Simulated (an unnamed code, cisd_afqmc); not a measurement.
System: AlOH₃, charge 0, singlet. AlOH3 (SMILES [AlH2][OH]).
B3LYP-D3(BJ)/def2-TZVP minimum from the unnamed code:
```xyz
5

Al    -0.3685    -0.4694     0.0571
H     -0.1018    -1.5063     1.2067
H     -1.5558    -0.5722    -0.9785
O      0.7221     0.8313    -0.0353
H      0.6709     1.5304    -0.6886
```
Charge 0, spin multiplicity 1.

Atomisation energy term by term, kcal/mol (programs: unnamed code, cisd_afqmc). Radicals and triplets start from unrestricted determinants; spin-orbit coupling is neglected. Cores are frozen in correlated methods. Rows without X2C or -DK are non-relativistic. AFQMC is phaseless with a CISD trial state; ± is one standard error, without the phaseless bias. Outlying blocks are dropped, and bars are widened where a walk drifts. Over all cases where full CI ran beside it in this data, AFQMC minus full CI had a median of +0.1 mEh and passed +0.4 mEh in a tenth of the cases. CBS(X,Y): correlation extrapolated as X^-3, Hartree-Fock from the larger set (Q,5: extrapolated as (X+1)exp(-9√X)). A bracket is a step between two methods taken in the basis named. 'core' is core correlation in cc-pwCVTZ (1s frozen past Ne), 'X2C' scalar relativity in cc-pVTZ-DK, both at CCSD(T). For partners of very few electrons the exact lower level stands in for a higher one.

```
term                                                basis  kcal/mol
-----------------------  --------------------------------  --------
Hartree-Fock                 CBS(cc-pV(Q+d)Z,cc-pV(5+d)Z)    267.34
CCSD correlation             CBS(cc-pV(Q+d)Z,cc-pV(5+d)Z)     95.48
(T)                          CBS(cc-pV(Q+d)Z,cc-pV(5+d)Z)      4.72
CCSDT(Q) - CCSD(T)                            cc-pV(T+d)Z      0.00
CCSDTQ - CCSDT(Q)                             cc-pV(D+d)Z     -0.05
core correlation                                cc-pwCVTZ     -0.39
scalar relativity                         X2C, cc-pVTZ-DK     -0.75
minus zero-point energy  B3LYP-D3(BJ)/def2-TZVP, harmonic    -16.68
sum: D0                                                       349.7
```

The step beyond CCSD(T) by other levels: CCSDTQ in cc-pV(D+d)Z 0.32; AFQMC/CISD in cc-pV(D+d)Z 0.65 ± 0.24; CCSDT(Q) in cc-pV(D+d)Z 0.37 kcal/mol.
